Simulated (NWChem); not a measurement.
```tsv
	SMILES	formula	geometry optimised at
A	[F][Hf]([F])([F])[I]	HfIF3	PBE0/def2-SVP
B	[CdH][SH]	CdH2S	PBE0/def2-SVP
C	[BeH][SH]	BeH2S	PBE0/def2-SVP
D	[F][Hf]([F])([F])[F]	HfF4	PBE0/def2-SVP
```

**Question.** Rank by static isotropic polarisability, lowest first, as NWChem gives it at PBE/def2-SVPD; def2 core potentials past Kr.

**Answer.** D (37.5 bohr³), C (41.1 bohr³), B (58.4 bohr³), A (75.6 bohr³)
